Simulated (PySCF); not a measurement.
PySCF input:

```python
from pyscf import gto, scf, dft

mol = gto.M(
    atom='''
    C    -0.00000000   -0.00000000   -1.83145497
    I     0.00000000    0.00000000    0.20733452
    ''',
    basis='def2-tzvpd',
    ecp='def2-tzvp',
    charge=0,
    spin=1,
    symmetry='C2v',
    verbose=4,
)

mf = dft.UKS(mol, xc='m062x').density_fit(auxbasis='def2-universal-jkfit')
mf.grids.level = 4
mf.conv_tol = 1e-9
mf.max_cycle = 100
mf.max_memory = 1500
mf.kernel()
if not mf.converged:
    mf = mf.newton()
    mf.kernel(mf.make_rdm1())
mf.analyze()
```

Task: Predict the final energy.

Result: -335.55099 Eh (M06-2X/def2-TZVPD).
